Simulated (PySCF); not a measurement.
Ga(Cl)3(NH3) anion (Cl3GaH3N), SMILES N.[Cl][Ga]([Cl])[Cl] (of its parts, which are bonded in the computed structure), charge -1, multiplicity 2.

The structure is a stationary point at PBE-D3(BJ)/def2-SVPD. The multiplicity is an assumed one; no other spin state was optimised. The isomer is the one that the SMILES or the coordinates give; other isomers of the formula were not compared.

Computed with PBE-D3(BJ)/def2-SVPD run with PySCF.

Frequencies are harmonic and unscaled.

Modes within 1.5 cm⁻¹ of each other (mostly degenerate sets) share a row, with their intensities summed.

Estimate the vibrational spectrum. (Estimate from the structure and the level; the computed values follow.)


| mode | ν (cm⁻¹) | IR (km/mol) | moving atoms (share of kinetic energy) |
|---|---|---|---|
| 1–2 | 46 | 0.2 | Cl 87 % |
| 3 | 101 | 0.0 | H 100 % |
| 4–5 | 134 | 6.2 | N 36 %, H 23 %, Ga 23 %, Cl 18 % |
| 6 | 139 | 21.5 | Cl 45 %, Ga 45 %, N 8 % |
| 7 | 199 | 0.0 | Cl 93 % |
| 8–9 | 238 | 227.3 | Cl 58 %, Ga 31 %, N 10 % |
| 10 | 316 | 5.8 | N 61 %, Ga 19 %, H 14 % |
| 11–12 | 567 | 72.5 | H 82 %, N 15 % |
| 13 | 961 | 253.4 | H 83 %, N 17 % |
| 14–15 | 1540 | 14.3 | H 95 % |
| 16 | 3351 | 5.1 | H 99 % |
| 17–18 | 3522 | 73.0 | H 91 %, N 9 % |
